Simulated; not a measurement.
## Molecular dynamics of ClGe₃H₇

Input file:

```yaml
crystal:
  periodic: [false, false, false]
  atoms:
    - { symbol: Ge, position_ang: [-0.003773, 0.013299, -0.147828] }
    - { symbol: Cl, position_ang: [0.070317, -0.143199, 2.055126] }
    - { symbol: H, position_ang: [1.479851, 0.120452, -0.612379] }
    - { symbol: Ge, position_ang: [-1.240722, 2.069237, -0.628825] }
    - { symbol: H, position_ang: [-2.681847, 1.937299, -0.074181] }
    - { symbol: H, position_ang: [-0.536375, 3.274667, 0.043637] }
    - { symbol: H, position_ang: [-1.306651, 2.303382, -2.16311] }
    - { symbol: Ge, position_ang: [-1.037733, -2.063408, -0.925874] }
    - { symbol: H, position_ang: [-2.460767, -2.175693, -0.322834] }
    - { symbol: H, position_ang: [-1.140829, -2.059607, -2.475791] }
    - { symbol: H, position_ang: [-0.18627, -3.276429, -0.472243] }
basis:
  gaussian: { orbitals: def2-SVP }
hamiltonian:
  xc: pbe
md:
  timestep: 2.0
  n_steps: 40
  ensemble: nvt_langevin
  temperature: 700.0
  initial_velocities: maxwell_boltzmann
  seed: 452725
  friction: 0.005
```

Launched with:

```bash
$ dft run input.yaml --threads 4 --pin off --max-ram 5120MiB --backend cpu --events-out ev --progress --plain --runs-dir out
```

It starts from a relaxed structure.

Output, in part (step lines, the closing report, with atoms numbered from 0):

```
md step     0: t =     0.00 fs  T =   636.4 K  F+E_penalty+E_count = -182136.19186560 eV  E_kin = 0.904820 eV  (25 SCF iters)
md step     1: t =     2.00 fs  T =   529.7 K  F+E_penalty+E_count = -182136.05761677 eV  E_kin = 0.753101 eV  (24 SCF iters)
md step     2: t =     4.00 fs  T =   444.7 K  F+E_penalty+E_count = -182135.86767302 eV  E_kin = 0.632298 eV  (24 SCF iters)
md step     3: t =     6.00 fs  T =   436.2 K  F+E_penalty+E_count = -182135.81854363 eV  E_kin = 0.620181 eV  (24 SCF iters)
md step     4: t =     8.00 fs  T =   538.7 K  F+E_penalty+E_count = -182135.85047040 eV  E_kin = 0.765974 eV  (23 SCF iters)
md step     5: t =    10.00 fs  T =   514.8 K  F+E_penalty+E_count = -182135.74941684 eV  E_kin = 0.732000 eV  (25 SCF iters)
md step     6: t =    12.00 fs  T =   428.9 K  F+E_penalty+E_count = -182135.55899062 eV  E_kin = 0.609770 eV  (24 SCF iters)
md step     7: t =    14.00 fs  T =   493.0 K  F+E_penalty+E_count = -182135.67343920 eV  E_kin = 0.700927 eV  (24 SCF iters)
md step     8: t =    16.00 fs  T =   620.1 K  F+E_penalty+E_count = -182135.80854556 eV  E_kin = 0.881751 eV  (25 SCF iters)
md step     9: t =    18.00 fs  T =   606.9 K  F+E_penalty+E_count = -182135.70498358 eV  E_kin = 0.862971 eV  (25 SCF iters)
md step    10: t =    20.00 fs  T =   541.5 K  F+E_penalty+E_count = -182135.64022194 eV  E_kin = 0.769996 eV  (24 SCF iters)
md step    11: t =    22.00 fs  T =   550.5 K  F+E_penalty+E_count = -182135.72336643 eV  E_kin = 0.782685 eV  (24 SCF iters)
md step    12: t =    24.00 fs  T =   591.0 K  F+E_penalty+E_count = -182135.82671346 eV  E_kin = 0.840270 eV  (24 SCF iters)
md step    13: t =    26.00 fs  T =   575.2 K  F+E_penalty+E_count = -182135.73076028 eV  E_kin = 0.817833 eV  (25 SCF iters)
md step    14: t =    28.00 fs  T =   479.3 K  F+E_penalty+E_count = -182135.51559809 eV  E_kin = 0.681437 eV  (23 SCF iters)
md step    15: t =    30.00 fs  T =   461.5 K  F+E_penalty+E_count = -182135.53179717 eV  E_kin = 0.656256 eV  (24 SCF iters)
md step    16: t =    32.00 fs  T =   477.8 K  F+E_penalty+E_count = -182135.62221834 eV  E_kin = 0.679384 eV  (25 SCF iters)
md step    17: t =    34.00 fs  T =   461.8 K  F+E_penalty+E_count = -182135.53749803 eV  E_kin = 0.656669 eV  (25 SCF iters)
md step    18: t =    36.00 fs  T =   418.7 K  F+E_penalty+E_count = -182135.46578884 eV  E_kin = 0.595276 eV  (24 SCF iters)
md step    19: t =    38.00 fs  T =   560.7 K  F+E_penalty+E_count = -182135.58793620 eV  E_kin = 0.797179 eV  (24 SCF iters)
md step    20: t =    40.00 fs  T =   670.8 K  F+E_penalty+E_count = -182135.81827404 eV  E_kin = 0.953775 eV  (27 SCF iters)
md step    21: t =    42.00 fs  T =   763.2 K  F+E_penalty+E_count = -182135.91589957 eV  E_kin = 1.085117 eV  (24 SCF iters)
md step    22: t =    44.00 fs  T =   638.3 K  F+E_penalty+E_count = -182135.78886944 eV  E_kin = 0.907573 eV  (24 SCF iters)
md step    23: t =    46.00 fs  T =   592.6 K  F+E_penalty+E_count = -182135.71375147 eV  E_kin = 0.842651 eV  (24 SCF iters)
md step    24: t =    48.00 fs  T =   631.2 K  F+E_penalty+E_count = -182135.76337011 eV  E_kin = 0.897499 eV  (24 SCF iters)
md step    25: t =    50.00 fs  T =   520.8 K  F+E_penalty+E_count = -182135.56471474 eV  E_kin = 0.740501 eV  (27 SCF iters)
md step    26: t =    52.00 fs  T =   404.6 K  F+E_penalty+E_count = -182135.35664991 eV  E_kin = 0.575234 eV  (24 SCF iters)
md step    27: t =    54.00 fs  T =   411.9 K  F+E_penalty+E_count = -182135.38671944 eV  E_kin = 0.585621 eV  (24 SCF iters)
md step    28: t =    56.00 fs  T =   575.6 K  F+E_penalty+E_count = -182135.58340835 eV  E_kin = 0.818371 eV  (24 SCF iters)
md step    29: t =    58.00 fs  T =   648.5 K  F+E_penalty+E_count = -182135.67333955 eV  E_kin = 0.922041 eV  (25 SCF iters)
md step    30: t =    60.00 fs  T =   569.1 K  F+E_penalty+E_count = -182135.58056158 eV  E_kin = 0.809189 eV  (25 SCF iters)
md step    31: t =    62.00 fs  T =   564.0 K  F+E_penalty+E_count = -182135.58403776 eV  E_kin = 0.801938 eV  (24 SCF iters)
md step    32: t =    64.00 fs  T =   645.0 K  F+E_penalty+E_count = -182135.70456473 eV  E_kin = 0.917167 eV  (25 SCF iters)
md step    33: t =    66.00 fs  T =   548.0 K  F+E_penalty+E_count = -182135.53056345 eV  E_kin = 0.779216 eV  (25 SCF iters)
md step    34: t =    68.00 fs  T =   380.6 K  F+E_penalty+E_count = -182135.30113503 eV  E_kin = 0.541183 eV  (24 SCF iters)
md step    35: t =    70.00 fs  T =   380.1 K  F+E_penalty+E_count = -182135.30719567 eV  E_kin = 0.540491 eV  (24 SCF iters)
md step    36: t =    72.00 fs  T =   473.4 K  F+E_penalty+E_count = -182135.47101001 eV  E_kin = 0.673093 eV  (24 SCF iters)
md step    37: t =    74.00 fs  T =   564.7 K  F+E_penalty+E_count = -182135.48819109 eV  E_kin = 0.802925 eV  (25 SCF iters)
md step    38: t =    76.00 fs  T =   510.8 K  F+E_penalty+E_count = -182135.36367333 eV  E_kin = 0.726338 eV  (25 SCF iters)
md step    39: t =    78.00 fs  T =   586.4 K  F+E_penalty+E_count = -182135.51427223 eV  E_kin = 0.833716 eV  (25 SCF iters)
md step    40: t =    80.00 fs  T =   678.3 K  F+E_penalty+E_count = -182135.67147915 eV  E_kin = 0.964450 eV  (27 SCF iters)
Total energy: -182135.67152334 eV, -6693.3624724905 hartree
Atom 0 at    -0.166479     0.011920    -0.298262 Å, force    -0.118900    -0.785824     1.111071 eV/Å
Atom 1 at    -0.139985     0.145228     2.000150 Å, force     0.210994    -0.349377    -0.576014 eV/Å
Atom 2 at     1.278116     0.413353    -0.666885 Å, force     0.291272    -0.140226    -0.157434 eV/Å
Atom 3 at    -1.410135     2.052870    -0.360021 Å, force     0.210489     0.262983    -0.168651 eV/Å
Atom 4 at    -2.269604     2.203792     0.895073 Å, force     0.122173     0.111309     0.374550 eV/Å
Atom 5 at    -0.193622     3.026528    -0.551327 Å, force    -0.446012     0.081234     0.184330 eV/Å
Atom 6 at    -2.419092     2.179557    -1.473747 Å, force    -0.354973     0.167886    -0.835140 eV/Å
Atom 7 at    -0.748867    -2.361837    -0.975892 Å, force    -1.076697     1.336518    -0.673756 eV/Å
Atom 8 at    -0.935898    -3.284419     0.200900 Å, force    -0.228750    -0.298425     0.632080 eV/Å
Atom 9 at    -2.106012    -2.242501    -1.879648 Å, force     0.943759    -0.209864     0.606390 eV/Å
Atom 10 at     0.406510    -2.913702    -1.782636 Å, force     0.446646    -0.176215    -0.497425 eV/Å
Dipole moment:    -0.081104    -0.116951    -0.487099 e Å
```

All steps were run. The mean temperature of the second half is 20 % below the set value. A step of 2 fs is long for free X–H stretches (periods near 10 fs) and can bias their spread and the temperature. A run of 0.08 ps of so small a system gives no equilibrium averages.

The same pairs are bonded in the first frame and the last. Pairs count as bonded within 1.25 times the sum of covalent radii (0.12 Å more for H–H).

Last frame:

```xyz
11
Properties=species:S:1:pos:R:3
Ge -0.167 0.012 -0.298
Cl -0.140 0.145 2.000
H 1.278 0.413 -0.667
Ge -1.410 2.053 -0.360
H -2.270 2.204 0.895
H -0.194 3.026 -0.551
H -2.419 2.180 -1.474
Ge -0.749 -2.362 -0.976
H -0.936 -3.284 0.201
H -2.106 -2.243 -1.880
H 0.406 -2.914 -1.783
```

Time of the run: 46 s on 4 threads of Intel(R) Xeon(R) Platinum 8488C (Sapphire Rapids) (shared host), peak memory 0.27 GiB.
